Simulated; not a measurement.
Reactions of C₂H₈OSeSi, SMILES `CO[SiH2][Se]C`.

Computed with an electronic-structure code on PBE0-D4/def2-TZVP structures; ΔE is electronic, products minus reactants. CCSD(T)/CBS is the MP2 limit (def2-TZVPP, def2-QZVPP) plus CCSD(T) − MP2 in def2-TZVPP, frozen cores. This one scheme is used for every species. Functionals use def2-TZVPP. def2 core potentials past Kr. For Ge, Se, Te outer-core shells are correlated without core-valence functions, which leaves a few kJ/mol of doubt a bond. Scalar relativity is left out up to krypton. Each species was taken in one conformer, which may not be the lowest.

```json
{"reaction": "`CO[SiH2][Se]C` + `NC[SeH]` → `CNC[SeH]` + `CO[SiH2][SeH]`", "r2SCAN-D4 (eV)": "0.25", "CCSD(T)/CBS(def2) (eV)": "0.27"}
{"reaction": "`CO[SiH2][Se]C` + `[CH3][Ge]([OH])([OH])[Cl]` → `C[O][Ge]([CH3])([OH])[Cl]` + `C[Se][SiH2]O`", "r2SCAN-D4 (eV)": "0.04", "CCSD(T)/CBS(def2) (eV)": "0.04"}
{"reaction": "`CO[SiH2][Se]C` + `B1CO1` → `C[Se]B1CO1` + `CO[SiH3]`", "r2SCAN-D4 (eV)": "0.06", "CCSD(T)/CBS(def2) (eV)": "0.09"}
{"reaction": "`CO[SiH2][Se]C` + `N[Si](O)(O)O` → `CO[Si](N)(O)O` + `C[Se][SiH2]O`", "r2SCAN-D4 (eV)": "0.07", "CCSD(T)/CBS(def2) (eV)": "0.07"}
{"reaction": "`CO[SiH2][Se]C` + PH₃ → `CO[SiH2]P` + `C[SeH]`", "r2SCAN-D4 (eV)": "0.49", "CCSD(T)/CBS(def2) (eV)": "0.53"}
{"reaction": "`CO[SiH2][Se]C` + `[F][AlH][F]` → `C[Se][Al]([F])[F]` + `CO[SiH3]`", "r2SCAN-D4 (eV)": "-0.40", "CCSD(T)/CBS(def2) (eV)": "-0.38"}
{"reaction": "`CO[SiH2][Se]C` + CH₃NH₂ → `CN[SiH2]OC` + `C[SeH]`", "r2SCAN-D4 (eV)": "0.04", "CCSD(T)/CBS(def2) (eV)": "0.04"}
{"reaction": "`CO[SiH2][Se]C` + NH₃ → `CO[SiH2]N` + `C[SeH]`", "r2SCAN-D4 (eV)": "0.07", "CCSD(T)/CBS(def2) (eV)": "0.07"}
{"reaction": "`CO[SiH2][Se]C` + `CC[TeH]` → `CC[Te]C` + `CO[SiH2][SeH]`", "r2SCAN-D4 (eV)": "-0.08", "CCSD(T)/CBS(def2) (eV)": "-0.13"}
```

Largest T1 diagnostic: 0.016, for `B1CO1`.

Wall times of runs on species here (4 to 14 atoms): PBE0-D4/def2-TZVPP single point (23 runs), 0.46 to 7.5 s each on 2 to 4 threads, plus one NVIDIA H100 GPU for 4 of the runs; PBE0-D4/def2-TZVP vibrational analysis (14 runs), 7.5 s to 3.1 min each on 2 to 4 threads. They ran on various AMD EPYC, Arm Neoverse and Intel Xeon processors (where recorded). Some hosts and some GPUs were shared with other jobs. The program was a development build.
